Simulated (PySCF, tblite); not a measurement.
Isomers of C7H14N2, one GFN2-xTB conformer each. Single-point energies are computed at PBE0/pcSseg-1 (PySCF, gas phase, no added dispersion term), electronic only.

```json
{"SMILES": "CC[C@@H](C)N1CCC=N1", "GFN2-xTB relative energy (kJ/mol)": "0.0"}
{"SMILES": "CC(C)CN1CCC=N1", "GFN2-xTB relative energy (kJ/mol)": "2.3"}
```

Conformers: `[CH3:1][CH2:2][C@@H:3]([CH3:4])[N:5]1[CH2:6][CH2:7][CH:8]=[N:9]1` with C1–C2–C3–C4 174°, C2–C3–N5–C6 156°; `[CH3:1][CH:2]([CH3:3])[CH2:4][N:5]1[CH2:6][CH2:7][CH:8]=[N:9]1` with C1–C2–C4–N5 175°, C2–C4–N5–C6 -66°.

What does PBE0/pcSseg-1 give for the same structures?

```csv
SMILES,PBE0/pcSseg-1 E (Eh),PBE0/pcSseg-1 (kJ/mol),GFN2-xTB (kJ/mol),point group
CC[C@@H](C)N1CCC=N1,-384.13175,0.0,0.0,C1
CC(C)CN1CCC=N1,-384.12880,7.7,2.3,C1
```

Both levels put the same isomer lowest. Neighbours about 10 kJ/mol apart or less (CC[C@@H](C)N1CCC=N1 and CC(C)CN1CCC=N1) can change places with a better method, another conformer or zero-point energy.

Which frontier levels, dipoles and rotational constants go with these structures?

```json
{"SMILES": "CC[C@@H](C)N1CCC=N1", "HOMO (eV, PBE0/pcSseg-1)": "-5.56", "LUMO (eV)": "0.52", "dipole (D)": "2.02", "A, B, C (MHz)": "2656, 1168, 1040"}
{"SMILES": "CC(C)CN1CCC=N1", "HOMO (eV, PBE0/pcSseg-1)": "-5.46", "LUMO (eV)": "0.60", "dipole (D)": "2.09", "A, B, C (MHz)": "3553, 980.5, 905.7"}
```

What happens when harmonic zero-point energies from GFN2-xTB frequencies are added?

```csv
SMILES,ZPE (kJ/mol),electronic (kJ/mol),with ZPE (kJ/mol)
CC[C@@H](C)N1CCC=N1,531.2,0.0,0.0
CC(C)CN1CCC=N1,531.2,7.7,7.8
```

The zero-point energies span 0.0 kJ/mol. The order is unchanged.

Of two of the runs behind this (PBE0/pcSseg-1 NMR shielding; inputs of 23 atoms), the shorter took 53 s of wall time and the longer 2.1 min, on one thread (processor not recorded).
